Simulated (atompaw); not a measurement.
## Scattering properties, PAW (atompaw) potential for californium

* Element: Cf (Z = 98)
* Generator: atompaw 4.2.0.5
* Type: PAW
* Functional: PBE
* Relativity: scalar-relativistic
* Frozen core: [Xe] 4f14 5d10 6s2
* Valence charge: 18
* Reference configuration: 5f10 6p6 6d0 7s1 7p0 (charge +1)
* Partial waves: 7s (bound): rc 2.70 bohr; 7s channel at 2.6 Ry: rc 3.00 bohr; 6p (bound): rc 1.80 bohr; 7p (bound, empty): rc 2.55 bohr; 6d (bound, empty): rc 3.00 bohr; 6d channel at 0.5 Ry: rc 3.00 bohr; 5f (bound): rc 1.00 bohr; 5f channel at 2.05 Ry: rc 1.00 bohr
* Local potential: vpsmatchnc scheme with l = 4 at 0 Ry, radius 2.35 bohr
* Core correction: smooth core density matched at 2.50 bohr
* Augmentation charge: besselshape compensation charge, radius 2.80 bohr; PAW radius 3.00 bohr; waves and projectors: custom polynom2 7 10 vanderbiltortho

The phase is arctan(r·u′/u) with u = r·R(r), unwrapped; energies in Ry, scanned from -4 to 5 Ry. A pole is an energy at which the radial function vanishes at the test radius. The pseudo phase is shifted by a multiple of π to meet the all-electron one at the reference energy, and phase errors are pseudo minus all-electron; the curves can meet again beyond the range given. Levels narrower than the energy grid can be missing from the lists of poles.

Q: For each channel, where are the poles, and over which energies does the pseudopotential scatter like the atom?

A:

```json
{"channel": "s", "radius (bohr)": "3.01", "reference energy (Ry)": "-0.69", "poles, all-electron": "1.54", "poles, pseudo": "1.51", "unbroken range about the reference energy with phases within 0.05 rad": "below 4.6", "phase error 1 Ry above the reference energy (rad)": "-0.003"}
{"channel": "p", "radius (bohr)": "3.01", "reference energy (Ry)": "-0.38", "poles, all-electron": "-2.11, 3.40", "poles, pseudo": "-2.11, 0.51", "unbroken range about the reference energy with phases within 0.05 rad": "below 0.0", "phase error 1 Ry above the reference energy (rad)": "-1.755"}
{"channel": "d", "radius (bohr)": "3.01", "reference energy (Ry)": "-0.47", "poles, all-electron": "0.41", "poles, pseudo": "0.41, 2.72", "unbroken range about the reference energy with phases within 0.05 rad": "below 1.8", "phase error 1 Ry above the reference energy (rad)": "-0.000"}
{"channel": "f", "radius (bohr)": "3.01", "reference energy (Ry)": "-0.79", "poles, all-electron": "-0.73, 3.36", "poles, pseudo": "-0.73, 3.37", "unbroken range about the reference energy with phases within 0.05 rad": "the whole range", "phase error 1 Ry above the reference energy (rad)": "+0.000"}
```

A Bessel basis up to 400 Ry misses an occupied level by 0.71 Ry, so cutoffs were not judged. Note: ghost state, extra bound levels that the all-electron valence spectrum of the same l lacks: s at -259.3 eV (other channels not judged).

Phases in the f channel:

| E (Ry) | all-electron | pseudo |
| --- | --- | --- |
| -4.00 | 1.408 | 1.408 |
| -3.52 | 1.398 | 1.398 |
| -3.04 | 1.385 | 1.385 |
| -2.56 | 1.369 | 1.369 |
| -2.08 | 1.347 | 1.347 |
| -1.60 | 1.314 | 1.314 |
| -1.12 | 1.235 | 1.235 |
| -0.64 | -1.725 | -1.725 |
| -0.16 | -1.893 | -1.892 |
| 0.32 | -2.034 | -2.034 |
| 0.80 | -2.359 | -2.359 |
| 1.28 | -3.374 | -3.373 |
| 1.76 | -4.237 | -4.236 |
| 2.24 | -4.504 | -4.504 |
| 2.72 | -4.622 | -4.622 |
| 3.20 | -4.693 | -4.693 |
| 3.68 | -4.747 | -4.747 |
| 4.16 | -4.798 | -4.798 |
| 4.64 | -4.856 | -4.856 |

Time and hardware: the atompaw run behind this took 7 s of wall time on one thread (processor not recorded).
